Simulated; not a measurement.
Calculated with an electronic-structure code (gas phase, PBE0-D4/def2-TZVP geometries, no zero-point term in ΔE). CCSD(T)/CBS is the MP2 limit (def2-TZVPP, def2-QZVPP) plus CCSD(T) − MP2 in def2-TZVPP, frozen cores. DFT in def2-TZVPP. def2 core potentials past Kr. For In, Te outer-core shells are correlated without core-valence functions, which leaves a few kJ/mol of doubt a bond. Each species was taken in one conformer, which may not be the lowest.

Consider the redistribution: `CC([SiH3])[TeH]` + `[CH3][In]([NH2])[OH]` → `[CH3][In]([NH2])[TeH]` + `CC(O)[SiH3]`.

```tsv
species	PBE0 energy (Eh)
`CC([SiH3])[TeH]`	-638.35259
`[CH3][In]([NH2])[OH]`	-361.73125
`[CH3][In]([NH2])[TeH]`	-554.60846
`CC(O)[SiH3]`	-445.49337
```

(1) Work out ΔE.

Largest T1 diagnostic among the species: 0.015.

## Answers

(1) ΔE = (-554.60846) + (-445.49337) − (-638.35259) − (-361.73125) = -0.01799 Eh = -11.3 kcal/mol. CCSD(T)/CBS gives -6.2 kcal/mol.

The D4 term adds +1.7 kcal/mol with B3LYP and +0.8 kcal/mol with PBE0; it sums over pairs of atoms, weighted by their polarisabilities, and B3LYP, whose exchange is more repulsive, gets the larger term. In def2-TZVPP, CCSD(T) changes the Hartree–Fock value by +8.1 kcal/mol (the triples alone add +1.2 kcal/mol) and MP2 changes it by +9.7 kcal/mol. From PBE to PBE0 (25 % exact exchange), in def2-TZVPP and without D4, ΔE moves by −1.9 kcal/mol.

B3LYP here is the variant with VWN-RPA as its local correlation; programs differ in this.

Wall times of runs on species here (10 to 12 atoms): PBE0-D4/def2-TZVPP single point (4 runs), 1.8 to 9 s each on 2 to 4 threads; PBE0-D4/def2-TZVP vibrational analysis (3 runs), 89 s to 2.3 min each on 2 to 4 threads, plus one NVIDIA H100 GPU for one of the runs. They ran on various AMD EPYC, Arm Neoverse and Intel Xeon processors. The hosts and some GPUs were shared, and the program was a development build.
